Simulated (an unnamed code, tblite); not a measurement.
Cost and result up the ladder for Me2Te2 (C₂H₆Te₂) (10 atoms). Charge 0, multiplicity 1. Geometry: r2SCAN-D4/def2-SVP.

```xyz
10

C     1.117    0.233    1.946
Te    0.186    1.787    0.735
Te   -1.893    0.354   -0.246
C    -0.916   -0.485   -2.004
H     1.960    0.708    2.470
H     1.484   -0.575    1.301
H     0.387   -0.145    2.672
H    -1.679   -1.076   -2.533
H    -0.560    0.332   -2.645
H    -0.087   -1.133   -1.696
```

The unnamed code on 4 threads of Arm Neoverse V2 on a shared host; xTB runs through tblite. Times are rough, summed over both states, and most runs start from the orbitals of an earlier one. PBE0-D4/def2-TZVP serves as the yardstick here, not as an exact answer. The other state is a triplet.

In the def2 sets Te takes a core potential; there is no spin–orbit coupling. The xTB rows come from tblite.

xTB has no spin-polarisation term.

| level | functions | wall time |
| --- | --- | --- |
| GFN2-xTB | 32 | – |
| GFN1-xTB | 38 | – |
| PBE-D4/def2-TZVP | 198 | 4.5 s |
| PBE0-D4/def2-TZVP | 198 | 10 s |
| r2SCAN-D4/def2-TZVP (with forces) | 198 | 12 s |

**Question.** Estimate what each level gives for the vertical triplet (eV).

**Answer.** 
```
                            level  vertical triplet (eV)  difference from PBE0-D4/def2-TZVP (eV)
                         GFN2-xTB                   3.78                                    1.10
                         GFN1-xTB                   3.22                                    0.54
                 PBE-D4/def2-TZVP                   2.53                                   -0.14
                PBE0-D4/def2-TZVP                   2.68                                    0.00
r2SCAN-D4/def2-TZVP (with forces)                   2.59                                   -0.09
```
